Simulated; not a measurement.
Stepwise reaction of `[CH3][Mo]([CH3])(=[NH])=[NH]` with hydrogen chloride, as a gas-phase model of exchange steps in deposition or etching. ΔE in kJ/mol; ΔG adds harmonic PBE0-D4 terms to CCSD(T)/CBS, at 1 bar.

Computed with an electronic-structure code on PBE0-D4/def2-TZVP structures; ΔE is electronic, products minus reactants. CBS: MP2 limit from def2 TZ/QZ plus the TZ coupled-cluster correction, frozen cores. This one scheme is used for every species. Functionals use def2-TZVPP. B3LYP here is the variant with VWN-RPA as its local correlation; programs differ in this. def2 core potentials past Kr. For Mo outer-core shells are correlated without core-valence functions, which leaves a few kJ/mol of doubt a bond. Each species was taken in one conformer, which may not be the lowest.

| step | reaction | PBE-D4 | B3LYP-D4 | ωB97M-V | CCSD(T)/CBS | ΔG(600 K) |
| --- | --- | --- | --- | --- | --- | --- |
| 1 | `[CH3][Mo]([CH3])(=[NH])=[NH]` + HCl → `[CH3][Mo](=[NH])(=[NH])[Cl]` + CH₄ | -165.5 | -170.3 | -164.5 | -167.5 | -151.8 |

**Question.** Give the row of step 2, `[CH3][Mo](=[NH])(=[NH])[Cl]` + HCl → `[NH]=[Mo](=[NH])([Cl])[Cl]` + CH₄. (An estimate is asked.)

**Answer.** The calculation gave: 
| step | reaction | PBE-D4 | B3LYP-D4 | ωB97M-V | CCSD(T)/CBS | ΔG(600 K) |
| --- | --- | --- | --- | --- | --- | --- |
| 2 | `[CH3][Mo](=[NH])(=[NH])[Cl]` + HCl → `[NH]=[Mo](=[NH])([Cl])[Cl]` + CH₄ | -142.6 | -144.6 | -137.0 | -137.0 | -119.4 |

**Question.** By hand: ΔE of the 2 steps together at CCSD(T)/CBS.

**Answer.** (-167.5) + (-137.0) = -304.5 kJ/mol, or -152.2 kJ/mol a step.

In ΔE each step is higher than the one before. All are downhill at CCSD(T)/CBS. ΔG lies between -151.8 and -119.4 kJ/mol a step. PBE-D4 differs from CCSD(T)/CBS by -5.6 to 2.0 kJ/mol a step. Only this route is followed, and other bonds may react first. Isolated molecules leave out the surface, adducts and barriers. Largest T1 diagnostic: 0.022.

Wall-clock times of runs on species here (2 to 13 atoms): PBE-D4/def2-TZVPP single point (5 runs), 0.25 to 4.6 s each; PBE0-D4/def2-TZVPP single point (5 runs), 0.2 to 6.5 s each; B97M-V/def2-TZVPP single point (5 runs), 0.7 to 18 s each; wB97M-V/def2-TZVPP single point (5 runs), 0.8 to 23 s each; CCSD(T)/def2-TZVPP single point (5 runs), 0.25 s to 6 min each; PBE0-D4/def2-TZVP vibrational analysis (5 runs), 1.5 s to 3.1 min each. They ran on 2 to 4 threads of Arm Neoverse N1 or Intel Xeon 6975P-C (where recorded). Some hosts were shared, so the times are rough. The program was a development build.
